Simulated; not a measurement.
Basis sets compared for SiEt2(OEt)2 (C8H20O2Si). The state is a singlet with charge 0. Geometry PBE-D4/def2-SVP. The program on 2 threads of AMD EPYC 7R13 on a shared host and a share (18 GiB) of an NVIDIA H100 80GB HBM3; times are rough, and most runs start from earlier orbitals.

```xyz
31

Si    0.296   -0.142    0.044
C     1.574   -1.293   -0.727
C     1.063   -2.696   -1.089
H     2.451   -1.354   -0.043
H     1.943   -0.771   -1.638
H     1.839   -3.296   -1.608
H     0.752   -3.269   -0.190
H     0.178   -2.632   -1.754
C    -0.038   -0.430    1.884
C    -0.595   -1.818    2.233
H    -0.743    0.367    2.210
H     0.902   -0.234    2.448
H    -0.855   -1.905    3.309
H    -1.511   -2.046    1.649
H     0.136   -2.622    2.010
O    -1.104   -0.372   -0.854
C    -2.300    0.378   -0.671
C    -3.286    0.022   -1.771
H    -2.748    0.157    0.329
H    -2.075    1.470   -0.690
H    -4.233    0.587   -1.650
H    -2.859    0.259   -2.766
H    -3.519   -1.062   -1.749
O     0.723    1.476   -0.183
C     1.839    2.131    0.397
C     1.896    3.567   -0.097
H     1.771    2.117    1.513
H     2.788    1.603    0.133
H     2.762    4.104    0.341
H     1.988    3.592   -1.202
H     0.969    4.109    0.180
```

Single mean-field runs in def2-TZVP are fitted with def2-universal-jkfit.

Binding counts from free atoms (Si triplet, C triplet, H doublet, O triplet) in the same basis, without a counterpoise term.

| level | functions | energy (Eh) | HOMO (eV) | LUMO (eV) | binding per atom (eV) | wall time |
| --- | --- | --- | --- | --- | --- | --- |
| HF/STO-3G | 79 | -744.2951 | -8.02 | 12.04 | 3.78 | 1.4 s |
| HF/6-31G | 143 | -753.0778 | -10.50 | 5.30 | 2.90 | 2 s |
| PBE-D4/def2-SVP | 258 | -755.7536 | -5.78 | 0.55 | 4.23 | 1.9 s |
| PBE0-D4/def2-SVP | 258 | -755.8505 | -7.23 | 1.41 | 4.18 | 2.3 s |

(1) Estimate the rows for PBE-D4/def2-TZVP, PBE0-D4/def2-TZVP.

Answers

(1) 
| level | functions | energy (Eh) | HOMO (eV) | LUMO (eV) | binding per atom (eV) | wall time |
| --- | --- | --- | --- | --- | --- | --- |
| PBE-D4/def2-TZVP | 467 | -756.3866 | -5.92 | 0.06 | 4.20 | 2.4 s |
| PBE0-D4/def2-TZVP | 467 | -756.4721 | -7.30 | 0.86 | 4.14 | 3.3 s |
